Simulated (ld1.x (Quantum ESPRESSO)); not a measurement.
**Building the PAW potential for magnesium (Mg) (PBE, fully relativistic).**

ld1.x (Quantum ESPRESSO) 7.5 was run on this input:

```
&input
   title='Mg', zed=12., rel=2, dft='PBE', iswitch=3,
   config='[Ne] 3s2 3p0', rel_dist='average',
   nld=3, rlderiv=2.85, eminld=-2.0, emaxld=5.0, deld=0.02
 /
 &inputp
   pseudotype=3, lpaw=.true., tm=.true., lloc=-1, rcloc=2.50,
   nlcc=.true., new_core_ps=.true., rcore=2.35,
   which_augfun='PSQ', rmatch_augfun_nc=.true.,
   file_pseudopw='Mg.UPF', file_wfcaegen='ae.wfc', file_wfcncgen='nc.wfc', file_beta='beta', file_chi='chi', file_wfcusgen='us.wfc'
 /
4
3S  1  0   2.00   0.00  2.10  2.55  0.0
3S  1  0   0.00   0.70  2.10  2.55  0.0
3P  2  1   0.00   0.00  2.20  2.60  0.0
3P  2  1   0.00   1.00  2.20  2.60  0.0
 &test
   configts(1)='3s2 3p0'
 /
```

Command:

```bash
ld1.x < Mg.in > Mg.out
```

The program printed (shortened: banner, matrices, multipoles, cross overlaps and the repeated all-electron block are left out):

```
Program LD1 v.7.5
     --------------------------- All-electron run ----------------------------

     Mg
     dirac relativistic calculation

     atomic number is 12.00
     dft =PBE   lsd =0 sic =0 latt =0  beta=0.20 tr2=1.0E-14
     Exchange-correlation= PBE
                           (   1   4   3   4   0   0   0)
     mesh =1129 r(mesh) = 100.99726 a.u. xmin = -7.00 dx = 0.01250
     1 Ry =  13.60569312 eV, c = 137.03599908

     n l j   nl                  e(Ry)          e(Ha)          e(eV)
     Spin orbit split results
     1 0 0.5 1S 1( 2.00)       -92.5775       -46.2887     -1259.5807
     2 0 0.5 2S 1( 2.00)        -5.8681        -2.9341       -79.8401
     2 1 0.5 2P 1( 2.00)        -3.4398        -1.7199       -46.8006
     2 1 1.5 2P 1( 4.00)        -3.4186        -1.7093       -46.5122
     3 0 0.5 3S 1( 2.00)        -0.3458        -0.1729        -4.7053
     3 1 0.5 3P 1( 0.00)        -0.0981        -0.0490        -1.3344
     3 1 1.5 3P 1( 0.00)        -0.0976        -0.0488        -1.3278
     Averaged results
     1 0     1S 1( 2.00)       -92.5775       -46.2887     -1259.5807
     2 0     2S 1( 2.00)        -5.8681        -2.9341       -79.8401
     2 1     2P 1( 6.00)        -3.4256        -1.7128       -46.6083
     3 0     3S 1( 2.00)        -0.3458        -0.1729        -4.7053
     3 1     3P 1( 0.00)        -0.0978        -0.0489        -1.3300

     final scf error:  2.9E-15 reached in  29 iterations

     Etot =    -400.561099 Ry,    -200.280549 Ha,   -5449.911386 eV

     Ekin =     401.142051 Ry,     200.571025 Ha,    5457.815644 eV
     Encl =    -960.906056 Ry,    -480.453028 Ha,  -13073.792917 eV
     Eh   =     191.881483 Ry,      95.940741 Ha,    2610.680571 eV
     Exc  =     -32.678576 Ry,     -16.339288 Ha,    -444.614683 eV

     normalization and overlap integrals

     s(1S/1S) =  1.000000  <r> =   0.1306  <r2> =    0.0230  r(max) =   0.0854
     s(2S/2S) =  1.000000  <r> =   0.6971  <r2> =    0.5855  r(max) =   0.5434
     s(2P/2P) =  1.000000  <r> =   0.6879  <r2> =    0.6086  r(max) =   0.4796
     s(2P/2P) =  1.000000  <r> =   0.6902  <r2> =    0.6126  r(max) =   0.4796
     s(3S/3S) =  1.000000  <r> =   3.1505  <r2> =   11.6547  r(max) =   2.5602
     s(3P/3P) =  1.000000  <r> =   4.5872  <r2> =   25.4416  r(max) =   3.4559
     s(3P/3P) =  1.000000  <r> =   4.5970  <r2> =   25.5485  r(max) =   3.4559

     ------------------------ End of All-electron run ------------------------

     --------------------- Generating PAW atomic setup --------------------

      Generating local potential from pseudized AE potential:
      Matching radius rcloc =   2.5000

      Local pseudo, rcloc= 2.497 Estimated cut-off energy=     3.74 Ry

      Computing core charge for nlcc:

       r > 2.38 : true rho core
      Core charge pseudized with two Bessel functions
      Integrated core pseudo-charge :   0.56

     Fully relativistic calculation: |psi|^2

     Wfc 3S LC norm =  0.99998259 SC norm =  0.00001545 missing  0.00000196
     Speed at rcutus      0.401 a.u.,  v/c =  0.002930,  (v/c)^2 =  0.00000858

     Wfc 3P LC norm =  0.99999110 SC norm =  0.00000868 missing  0.00000022
     Speed at rcutus      0.356 a.u.,  v/c =  0.002598,  (v/c)^2 =  0.00000675

     Wfc 3P LC norm =  0.99999113 SC norm =  0.00000590 missing  0.00000297
     Speed at rcutus      0.355 a.u.,  v/c =  0.002592,  (v/c)^2 =  0.00000672
      Wfc-us  3S rcutus= 2.560  Estimated cut-off energy=     6.78 Ry
      Wfc-us  3S rcutus= 2.560  Estimated cut-off energy=     9.14 Ry
      Wfc-us  3P rcutus= 2.625  Estimated cut-off energy=    10.45 Ry
      Wfc-us  3P rcutus= 2.625  Estimated cut-off energy=    10.44 Ry
      Wfc-us  3P rcutus= 2.625  Estimated cut-off energy=    12.59 Ry
      Wfc-us  3P rcutus= 2.625  Estimated cut-off energy=    12.58 Ry

     Required augmentation: PSQ   radius:    2.600000

     Q pseudized with Bessel functions
     Expected ecutrho=      56.7960 due to l1=  1   l2=  1

     Estimated PAW energy =  -33.509818 Ryd

     ------------------- End of pseudopotential generation -------------------

     Computing logarithmic derivative in   2.84728
     Computing logarithmic derivative in   2.84728
     Computing the partial wave expansion
     R is outside the sphere for l=    0 j= 0.50
     R is outside the sphere for l=    0 j= 0.50
     R is outside the sphere for l=    1 j= 0.50
     R is outside the sphere for l=    1 j= 0.50
     R is outside the sphere for l=    1 j= 1.50
     R is outside the sphere for l=    1 j= 1.50

     ---------------------- Testing the pseudopotential ----------------------

     Mg
     dirac relativistic calculation

     atomic number is 12.00   valence charge is  2.00
     dft = SLA  PW   PBX  PBC   lsd =0 sic =0 latt =0  beta=0.20 tr2=1.0E-14
     mesh =1129 r(mesh) = 100.99726 xmin = -7.00 dx = 0.01250

     n l  j  nl             e AE (Ry)       e PS (Ry)    De AE-PS (Ry)
     1 0 0.5 3S   1( 2.00)       -0.34583       -0.34583        0.00000
     2 1 0.5 3P   1( 0.00)       -0.09808       -0.09808       -0.00000
     2 1 1.5 3P   1( 0.00)       -0.09759       -0.09759        0.00000

     eps = 5.5E-17  iter =  3

     Etot =    -400.561099 Ry,    -200.280549 Ha,   -5449.911386 eV
     Etotps =   -33.509819 Ry,     -16.754910 Ha,    -455.924320 eV

     Ekin =       2.622945 Ry,       1.311472 Ha,      35.686983 eV
     Encl =      -4.604383 Ry,      -2.302192 Ha,     -62.645823 eV
     Ehrt =       1.150196 Ry,       0.575098 Ha,      15.649213 eV
     Ecxc =     -32.678577 Ry,     -16.339289 Ha,    -444.614694 eV
     (Ecc =      -0.286502 Ry,      -0.143251 Ha,      -3.898053 eV)

     ---------------------- End of pseudopotential test ----------------------
```

Generation and configuration tests took about 2.8 s on one core of a shared server CPU.

Transferability test of the new file with ld1.x, input:

```
&input
   title='Mg', zed=12., rel=2, dft='PBE', iswitch=2,
   config='[Ne] 3s2 3p0', rel_dist='average'
 /
 &test
   file_pseudo='Mg.UPF', nconf=6,
   configts(1)='3s2 3p0',
   configts(2)='3s1 3p0',
   configts(3)='3s1.5 3p0',
   configts(4)='3s1 3p1',
   configts(5)='3s0 3p2',
   configts(6)='3s0 3p1'
 /
```

```bash
ld1.x < Mg.test.in > Mg.test.out
```

Pseudopotential blocks of its output, shortened (energy terms left out):

```
     ---------------------- Testing the pseudopotential ----------------------

     n l  j  nl             e AE (Ry)       e PS (Ry)    De AE-PS (Ry)
     1 0 0.5 3S   1( 2.00)       -0.34583       -0.34583        0.00000
     2 1 0.5 3P   1( 0.00)       -0.09808       -0.09808       -0.00000
     2 1 1.5 3P   1( 0.00)       -0.09759       -0.09759        0.00000

     eps = 5.5E-17  iter =  3

     Etot =    -400.561099 Ry,    -200.280549 Ha,   -5449.911385 eV
     Etotps =   -33.509819 Ry,     -16.754910 Ha,    -455.924320 eV

     ---------------------- End of pseudopotential test ----------------------

          ---------------------- Testing the pseudopotential ----------------------

     n l  j  nl             e AE (Ry)       e PS (Ry)    De AE-PS (Ry)
     1 0 0.5 3S   1( 1.00)       -0.83625       -0.83724        0.00099
     2 1 0.5 3P   1( 0.00)       -0.51864       -0.51919        0.00055
     2 1 1.5 3P   1( 0.00)       -0.51768       -0.51823        0.00055

     eps = 1.5E-16  iter =  9

     Etot =    -399.976042 Ry,    -199.988021 Ha,   -5441.951283 eV
     Etotps =   -32.924428 Ry,     -16.462214 Ha,    -447.959657 eV
     dEtot_ae =       0.585057 Ry
     dEtot_ps =       0.585392 Ry,   Delta E=      -0.000335 Ry

     ---------------------- End of pseudopotential test ----------------------

          ---------------------- Testing the pseudopotential ----------------------

     n l  j  nl             e AE (Ry)       e PS (Ry)    De AE-PS (Ry)
     1 0 0.5 3S   1( 1.50)       -0.58207       -0.58232        0.00026
     2 1 0.5 3P   1( 0.00)       -0.29750       -0.29759        0.00009
     2 1 1.5 3P   1( 0.00)       -0.29677       -0.29686        0.00009

     eps = 6.4E-15  iter =  8

     Etot =    -400.330012 Ry,    -200.165006 Ha,   -5446.767286 eV
     Etotps =   -33.278681 Ry,     -16.639341 Ha,    -452.779525 eV
     dEtot_ae =       0.231087 Ry
     dEtot_ps =       0.231138 Ry,   Delta E=      -0.000051 Ry

     ---------------------- End of pseudopotential test ----------------------

          ---------------------- Testing the pseudopotential ----------------------

     n l  j  nl             e AE (Ry)       e PS (Ry)    De AE-PS (Ry)
     1 0 0.5 3S   1( 1.00)       -0.41682       -0.41711        0.00029
     2 1 0.5 3P   1( 0.33)       -0.15258       -0.15262        0.00003
     2 1 1.5 3P   1( 0.67)       -0.15200       -0.15203        0.00003

     eps = 9.8E-16  iter =  7

     Etot =    -400.304494 Ry,    -200.152247 Ha,   -5446.420097 eV
     Etotps =   -33.253090 Ry,     -16.626545 Ha,    -452.431342 eV
     dEtot_ae =       0.256605 Ry
     dEtot_ps =       0.256729 Ry,   Delta E=      -0.000124 Ry

     ---------------------- End of pseudopotential test ----------------------

          ---------------------- Testing the pseudopotential ----------------------

     n l  j  nl             e AE (Ry)       e PS (Ry)    De AE-PS (Ry)
     1 0 0.5 3S   1( 0.00)       -0.47340       -0.47408        0.00068
     2 1 0.5 3P   1( 0.67)       -0.19609       -0.19622        0.00012
     2 1 1.5 3P   1( 1.33)       -0.19542       -0.19554        0.00012

     eps = 6.5E-15  iter =  9

     Etot =    -400.033150 Ry,    -200.016575 Ha,   -5442.728283 eV
     Etotps =   -32.981346 Ry,     -16.490673 Ha,    -448.734069 eV
     dEtot_ae =       0.527948 Ry
     dEtot_ps =       0.528474 Ry,   Delta E=      -0.000525 Ry

     ---------------------- End of pseudopotential test ----------------------

          ---------------------- Testing the pseudopotential ----------------------

     n l  j  nl             e AE (Ry)       e PS (Ry)    De AE-PS (Ry)
     1 0 0.5 3S   1( 0.00)       -0.89733       -0.89909        0.00176
     2 1 0.5 3P   1( 0.33)       -0.57452       -0.57544        0.00092
     2 1 1.5 3P   1( 0.67)       -0.57352       -0.57443        0.00092

     eps = 3.6E-15  iter =  7

     Etot =    -399.655020 Ry,    -199.827510 Ha,   -5437.583563 eV
     Etotps =   -32.602775 Ry,     -16.301388 Ha,    -443.583356 eV
     dEtot_ae =       0.906078 Ry
     dEtot_ps =       0.907044 Ry,   Delta E=      -0.000966 Ry

     ---------------------- End of pseudopotential test ----------------------
```
